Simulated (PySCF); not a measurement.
Cards and structures have been mixed up. Pair them.

Structures:
1. `C#CC(=C)C=O`
2. `O=C/N=C/C`
3. `ClC[C@H]1CCO1`
4. `O(c1ncon1)CC(Cl)Cl`

Card P (geometry PBE0-D3(BJ)/def2-SVP):
- Rotational constants A, B, C: 8.105, 1.559, 1.407 GHz
- Static isotropic polarisability (B3LYP/def2-SVPD): 65.1 au
- Strongest line among the 6 lowest singlet transitions (TDDFT B3LYP/def2-SVPD): S1 at 6.43 eV (193 nm, f = 0.018)
- HOMO energy (B3LYP/def2-SVPD): -7.37 eV
- Point group: C1
- Dipole moment (B3LYP/def2-SVPD): 1.51 D

Card Q (geometry PBE0-D3(BJ)/def2-SVP):
- Rotational constants A, B, C: 2.060, 0.519, 0.473 GHz
- Static isotropic polarisability (B3LYP/def2-SVPD): 94.1 au
- Strongest line among the 6 lowest singlet transitions (TDDFT B3LYP/def2-SVPD): S1 at 5.91 eV (210 nm, f = 0.044)
- HOMO energy (B3LYP/def2-SVPD): -7.93 eV
- Lowest singlet excitation (TDDFT B3LYP/def2-SVPD): 5.91 eV (210 nm, f = 0.044)
- Dipole moment (B3LYP/def2-SVPD): 2.99 D

Card R (geometry PBE0-D3(BJ)/def2-SVP):
* Rotational constants A, B, C: 8.398, 2.442, 1.892 GHz
* Point group: Cs
* Dipole moment (PBE0-D3(BJ)/def2-SVP): 2.29 D

Card S (geometry PBE0-D3(BJ)/def2-SVP):
* Rotational constants A, B, C: 22.417, 2.714, 2.528 GHz
* Point group: C1
* Dipole moment (PBE0-D3(BJ)/def2-SVP): 3.15 D

Species are written as SMILES; each is one conformer at its optimised geometry, gas phase, non-relativistic unless stated. Electronic properties by PySCF.

Q: Which card belongs to which structure?

A: P = 3, Q = 4, R = 1, S = 2. What ties each card to its structure:
- 1 (card R), C5H4O, monoisotopic mass 80.0 u, 6 heavy atoms: point group Cs; an asymmetric top with C = 1.892 GHz; dipole 2.29 D.
- 2 (card S), C3H5NO, monoisotopic mass 71.0 u, 5 heavy atoms: an asymmetric top with C = 2.528 GHz, the highest such constant on the cards; dipole 3.15 D.
- 3 (card P), C4H7ClO, monoisotopic mass 106.0 u, 6 heavy atoms: an asymmetric top with C = 1.407 GHz; polarisability 65.1 au for 56 electrons; dipole 1.51 D.
- 4 (card Q), C4H4Cl2N2O2, monoisotopic mass 182.0 u, 10 heavy atoms: an asymmetric top with C = 0.473 GHz, the lowest such constant on the cards; polarisability 94.1 au for 92 electrons; dipole 2.99 D.

Wall times: PBE0-D3(BJ)/def2-SVP geometry optimisation (4 runs, 10 to 14 atoms), 27 s to 5.3 min each; TDDFT B3LYP/def2-SVPD (2 runs, 13 to 14 atoms), 22 s to 2.4 min each. They ran on one thread of various Arm Neoverse and Intel Xeon processors (where recorded). The times give a sense of scale, and aren't a controlled comparison. Some hosts were shared, so the times are rough.
